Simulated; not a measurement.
One start relaxed at several levels (unnamed code in def2-TZVP; PBE unrestricted, r2SCAN unrestricted, B3LYP (VWN5) unrestricted, PBE0 unrestricted): CuH, multiplicity 1.

```xyz
2

Cu     0.0123    -0.0352    -0.8325
H     -0.0123     0.0352     0.8325
```
Charge 0, spin multiplicity 1.

Bonds are judged by distance (1.2 times the sum of covalent radii, 1.32 for bridging hydrogen, 1.5 where pieces are held stiffly; atoms across a flat four-ring of two O, N, S or halogen bridges, and doubly bridged s-block atoms, are not joined).

| level | first stationary point | lowering from it (kcal/mol) | final structure | point group | Cu–H bonds (Å) | lowest mode (cm⁻¹) | rough cost (core-s, shared machine) |
|---|---|---|---|---|---|---|---|
| PBE | minimum | 0.0 | same bonds | C∞v | 1.476 | 1895 | 10 |
| r2SCAN | minimum | 0.0 | same bonds | C∞v | 1.462 | 1951 | 20 |
| B3LYP (VWN5) | minimum | 0.0 | same bonds | C∞v | 1.483 | 1860 | 20 |
| PBE0 | minimum | 0.0 | same bonds | C∞v | 1.485 | 1861 | 20 |

No other multiplicity that converged ends lower. At the end point <S²> = 0.00.
